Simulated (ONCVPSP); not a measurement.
## polonium: ONCV pseudisation with PBE, fully relativistic reference atom.

ONCVPSP 4.0.1 input, shortened (lines: element, Z, core and valence counts, functional; n l f; lmax; l rc ep ncon nbas qcut; lloc lpopt rc5 dvloc0; l nproj debl; icmod fcfact rcfact), PBE, fully relativistic:

```
  Po 84.00   12    3        4      upf
    1    0    2.00
    2    0    2.00
    2    1    6.00
    3    0    2.00
    3    1    6.00
    3    2   10.00
    4    0    2.00
    4    1    6.00
    4    2   10.00
    4    3   14.00
    5    0    2.00
    5    1    6.00
    5    2   10.00
    6    0    2.00
    6    1    4.00
    2
    0    1.60    0.00    3    8    3.40
    1    2.50    0.00    4    8    2.80
    2    1.75    0.00    4    9    8.00
    4    5    1.35    6.00
    0    1    0.50
    1    2    3.60
    2    2    2.10
    0    0.00    0.00
```

Open shells are filled in proportion to 2j + 1.

Poles of the logarithmic derivatives, all-electron (AE) and pseudo (PS). s: poles at 4.2 (AE) and -1.9, 3.2 (PS) Ha. p3/2: poles at 1.0 (AE) and 1.0, 3.9 (PS) Ha. p1/2: poles at 0.6 (AE) and 0.6, 4.4 (PS) Ha. d5/2: poles at -0.6 (AE) and -0.6 (PS) Ha. d3/2: poles at -0.8 (AE) and -0.8 (PS) Ha. Test radii: s 1.62, p3/2 2.54, p1/2 2.54, d5/2 1.77, d3/2 1.77 bohr.

* Cutoffs needed: 26 Ha and 45 Ha (the cutoffs (Ha) at which the residual kinetic energy of the hardest occupied pseudo-wave falls to 1 and 0.1 mHa per electron)
* Ghost test: ghosts flagged at negative energy: s at -50.9 eV; GHOST(+) flagged for p3/2 at 107.4 eV, p1/2 at 120.9 eV; a true bound ghost makes a file unfit for plane-wave use
* Configuration tests: 2 of 4 tests not solved or not reliable

The ONCVPSP run behind this took 5.5 s of wall time on one thread (processor not recorded).
